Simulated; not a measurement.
`[CH3][Al]([CH3])[InH2]` + `O=C/C=C\O` → `[CH3][Al-]1([CH3])[O]C=CC=[O+]1` + `[InH3]`  (cleavage of the Al–In bond)

Computed with an electronic-structure code on PBE0-D4/def2-TZVP structures; ΔE is electronic, products minus reactants. CBS: MP2 limit from def2 TZ/QZ plus the TZ coupled-cluster correction, frozen cores. Functionals use def2-TZVPP. HSE06 is defined as in plane-wave codes. Elements past krypton have def2 core potentials. For In outer-core shells are correlated without core-valence functions, which leaves a few kJ/mol of doubt a bond. Each species was taken in one conformer, which may not be the lowest.

Q: Is it downhill or uphill in electronic energy at CCSD(T)/CBS, and by how much? (Estimate.)

A: Computed: Downhill: ΔE = -213.3 kJ/mol.

Q: What do these levels give: revPBE-D4, B2PLYP, PBE-QIDH, revPBE, r2SCAN0, HSE06? (Estimate.)

A: The calculation gave: revPBE-D4 -196.2, B2PLYP -215.8, PBE-QIDH -214.9, revPBE -176.6, r2SCAN0 -222.5, HSE06 -197.6 kJ/mol.

Largest T1 diagnostic among the species: 0.018.

The D4 term adds −12.5 kJ/mol with B3LYP and −7.2 kJ/mol with PBE0; it sums over pairs of atoms, weighted by their polarisabilities, and B3LYP, whose exchange is more repulsive, gets the larger term. From PBE to PBE0 (25 % exact exchange), in def2-TZVPP and without D4, ΔE moves by −16.8 kJ/mol. Leaving LDA and LC-ωPBE aside and taking each functional with its dispersion term where it has one, the values, not all of them listed here, spread over 48.1 kJ/mol, from BHLYP-D4 to PBE-D4. LDA lies −10.1 kJ/mol from PBE without D4.

B3LYP here is the variant with VWN-RPA as its local correlation; programs differ in this.

Wall times of runs on species here (4 to 17 atoms): revPBE-D4/def2-TZVPP single point (4 runs), 0.95 to 2.3 s each on 2 to 4 threads, plus one NVIDIA H100 GPU for one of the runs; PBE0-D4/def2-TZVP vibrational analysis (3 runs), 30 to 84 s each on 2 to 4 threads. They ran on AMD EPYC 7R13 or AMD EPYC 9R45 (where recorded). Some hosts and some GPUs were shared, and the program was a development build.
